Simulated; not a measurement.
Initial-state core-level shifts of the einsteinium ion Es2+ when its valence configuration changes from [Rn] 5f11. All-electron calculation, Dirac Kohn-Sham, PBE, spin-unpolarised, spherical densities, point nucleus; open shells fill j = l - 1/2 first. Program: a radial shooting solver on a logarithmic mesh with Libxc functionals. Shifts are changes of the shell-averaged eigenvalues in eV (positive: less bound).

valence,4p,4f,5p,6s
5f10 7s1,-7.193,-7.224,-7.064,-5.447
5f9 7p2,-17.184,-17.252,-16.814,-13.164
5f9 6d1 7s1,-13.148,-13.220,-12.782,-9.134
5f9 6d1 7p1,-14.170,-14.242,-13.802,-10.153
5f10 6d1,-5.426,-5.459,-5.283,-3.597
5f8 6d1 7p2,-23.532,-23.648,-22.817,-16.820
5f9 6d2,-11.240,-11.313,-10.867,-7.191
5f10 7p1,-8.237,-8.268,-8.109,-6.502
5f10.5 7p0.5,-4.015,-4.030,-3.964,-3.218

Cost: 10 timed runs behind this took 0.28 to 0.32 s of wall time each (median 0.3 s), on one thread (processor not recorded).
